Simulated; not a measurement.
Ds, configuration [Rn] 5f14 6d9 7s1 (a chosen configuration; the ground configuration is not known). All-electron calculation, scalar-relativistic Kohn-Sham, LDA (Slater exchange, VWN5 correlation), spin-polarised, spherical densities, point nucleus; open shells are filled with parallel spins first (spin-orbit coupling, left out, can overturn this in heavy ions); hard spherical wall at 8 bohr. Program: a radial shooting solver on a logarithmic mesh with Libxc functionals. Some entries of the table are withheld. Estimate them.

| orbital | occ. | eigenvalue (hartree) | r(max) (bohr) |
|---|---|---|---|
| 1s up | 1 | -6765.400 | 0.005471 |
| 1s down | 1 | -6765.399 | 0.005471 |
| 2s up | 1 | -1365.150 | 0.03533 |
| 2s down | 1 | -1365.148 | 0.03533 |
| 2p up | 3 | -1031.764 | 0.03266 |
| 2p down | 3 | -1031.763 | 0.03266 |
| 3s up | 1 | -363.5457 | 0.1022 |
| 3s down | 1 | -363.5449 | 0.1022 |
| 3p up | 3 | -274.5658 | 0.1106 |
| 3p down | 3 | -274.5650 | 0.1106 |
| 3d up | 5 | -219.9131 | 0.09152 |
| 3d down | 5 | -219.9121 | 0.09152 |
| 4s up | 1 | -102.4919 | 0.2266 |
| 4s down | 1 | -102.4906 | 0.2266 |
| 4p up | 3 | -73.75746 | 0.2533 |
| 4p down | 3 | -73.75617 | 0.2533 |
| 4d up | 5 | -52.96517 | 0.2560 |
| 4d down | 5 | -52.96372 | 0.2560 |
| 4f up | 7 | -33.34507 | 0.2159 |
| 4f down | 7 | -33.34371 | 0.2159 |
| 5s up | 1 | -25.92592 | 0.4526 |
| 5s down | 1 | -25.92338 | 0.4526 |
| 5p up | 3 | -16.41387 | 0.5186 |
| 5p down | 3 | -16.41128 | 0.5186 |
| 5d up | 5 | -8.91350 | 0.5716 |
| 5d down | 5 | -8.91046 | 0.5716 |
| 6s up | 1 | -4.40578 | 0.9069 |
| 6s down | 1 | -4.39605 | 0.9066 |
| 5f up | 7 | -2.04749 | 0.6402 |
| 5f down | 7 | -2.04215 | 0.6400 |
| 6p up | 3 | -1.95097 | 1.109 |
| 6p down | 3 | -1.93310 | 1.108 |
| 7s up | 1 | -0.31978 | 2.207 |
| 7s down | 0 | -0.28821 | 2.211 |
| 6d up | 5 | -0.22835 | (1) |
| 6d down | 4 | -0.19894 | (2) |
| 7p up | 0 | -0.02576 | 3.421 |
| 7p down | 0 | -0.00688 | 3.533 |
| 7d up | 0 | 0.18088 | 5.154 |
| 7d down | 0 | 0.18933 | 5.208 |
| 6f up | 0 | 0.27350 | 5.230 |
| 6f down | 0 | 0.28252 | 5.297 |

Answer. 
(1) 6d up r(max) (bohr): 1.498
(2) 6d down r(max) (bohr): 1.491

Run time: the calculation behind this needed 0.54 s of wall time on one thread (processor not recorded).
